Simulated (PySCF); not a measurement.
**Predicted spectroscopic data**

Averaged over atoms made equivalent by symmetry, fast rotation or ring inversion, one conformer, non-relativistic, in vacuum. Structure optimised with GFN2-xTB; shieldings: GIAO PBE0/pcSseg-1; PySCF 2.14.0 with density-fitted response routines.

δ = σ(ref) − σ, references computed at the same level: TMS for ¹H (σref 31.72), ¹³C (σref 186.93). Splittings of carbon signals by F and P are missing where no couplings were computed. Where no couplings were computed, multiplicities follow the n + 1 count of equivalent neighbours, and m marks all less simple cases (inequivalent or close neighbours, rings, F or P nearby). Shifts are as computed. Against solution values, carbons near 30 ppm lie about +3 ppm off and those near 130 ppm about +5 ppm (rms about the fit 2.1 ppm; single classes can miss by 10 ppm). Of 1328 compounds with measured shifts, 309 miss one by over three times the rms of a fit or turn the order of signals round; such compounds aren't used in these exercises. Signals without a measured value on file couldn't be tested in this way; 1H shifts scatter by 0.2 ppm about their fit, and single ones miss by 0.5 ppm. OH and NH positions are gas-phase values without hydrogen bonding to other molecules.

**1.** 1,1-difluoro-cyclopropabenzene (SMILES FC1(F)c2ccccc21). ¹H NMR (600 MHz, computed): δ 7.92 (m, 2H), 7.92 (m, 2H). ¹³C{¹H} NMR (computed): δ 139.5 (CH), 138.7 (C), 121.6 (CH), 109.2 (C).

**2.** `InChI=1S/CH11NOSi3/c1-6(2)5-3-4/h6H,2,5H2,1,4H3/t6-/m0/s1`. ¹H NMR (600 MHz, computed): δ 5.66 (m, 1H), 5.66 (m, 1H), 5.49 (m, 1H), 5.11 (s, 3H), 0.14 (d, 3H), 0.06 (br s, 2H). ¹³C{¹H} NMR (computed): δ -3.3.

Run times: of two timed runs behind this (PBE0/pcSseg-1 NMR shielding; inputs of 13 to 17 atoms), the shorter took 22 s of wall time and the longer 23 s, on one thread of Arm Neoverse V1 or Intel Xeon Platinum 8488C. The hosts were shared with other jobs.
